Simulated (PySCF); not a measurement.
Compound: C7H14Ge.
Structure used (PBE0-D3(BJ)/def2-SVP), in Å, numbered top down from 1:
```
atom  x, y, z in Å
C1     3.4796    1.0966   -0.5535
C2     3.0787   -0.1453   -0.2651
C3     2.0151   -0.5121    0.7101
Ge4    0.3336   -0.9610   -0.2155
C5    -1.3447   -1.1016    0.8205
C6    -2.0206   -0.2040   -0.2509
C7    -3.1277    0.7054    0.2540
C8    -0.7961    0.5116   -0.8823
H9     3.0579    1.9671   -0.0402
H10    4.2453    1.2860   -1.3098
H11    3.5349   -0.9800   -0.8135
H12    1.7946    0.3166    1.4013
H13    2.3037   -1.3893    1.3121
H14    0.5716   -2.1068   -1.2247
H15   -1.2386   -0.5658    1.7792
H16   -1.8254   -2.0708    1.0142
H17   -2.4429   -0.8741   -1.0215
H18   -2.7421    1.3944    1.0240
H19   -3.9503    0.1269    0.7040
H20   -3.5490    1.3164   -0.5603
H21   -0.5509    1.4383   -0.3356
H22   -0.8697    0.7484   -1.9526
```

The closed-shell ground state was solved at several levels (PySCF, density fitting, gas phase). The calculation is non-relativistic and has no spin–orbit coupling, an omission that weighs most on germanium.

| level | basis functions | total energy (Eh) | HOMO (eV) | LUMO (eV) | gap (eV) | dipole (D) |
| --- | --- | --- | --- | --- | --- | --- |
| PBE0/pcSseg-1 | 230 | -2351.2793 | -6.87 | 0.21 | 7.08 | 0.41 |
| B3LYP/def2-SVPD | 290 | -2351.7407 | -6.65 | -0.13 | 6.52 | 0.47 |

Question: What might wB97X-D/pcSseg-1 (230 basis functions) give for the same quantities?

Answer: Total energy -2351.8605 Eh, HOMO -8.67 eV, LUMO 1.99 eV, gap 10.66 eV, dipole 0.39 D.

Question: Over all these levels, which gives the widest orbital gap and which the narrowest?

Answer: wB97X-D/pcSseg-1 (range-separated hybrid) has the widest, 10.66 eV, and B3LYP/def2-SVPD (global hybrid, 20 % exact exchange) the narrowest, 6.52 eV. Functional and basis both differ between the two, so the spread mixes both effects.

Question: How far do the dipole and the HOMO energy spread over the levels?

Answer: The dipole runs from 0.39 to 0.47 D (mean 0.42 D) and the HOMO from -8.67 to -6.65 eV.

One conformer stands for the species.

wB97X-D is run here without its empirical dispersion term; that term would change no orbital, density or response property at a fixed geometry.

Wall-clock times with 22 atoms in the input: PBE0/pcSseg-1 NMR shielding, 95 s; wB97X-D/pcSseg-1 NMR shielding, 2 min; TDDFT B3LYP/def2-SVPD, 16 min. They ran on one thread of Arm Neoverse N1. The times give a sense of scale, and aren't a controlled comparison. The hosts were shared with other jobs, which can slow a run.
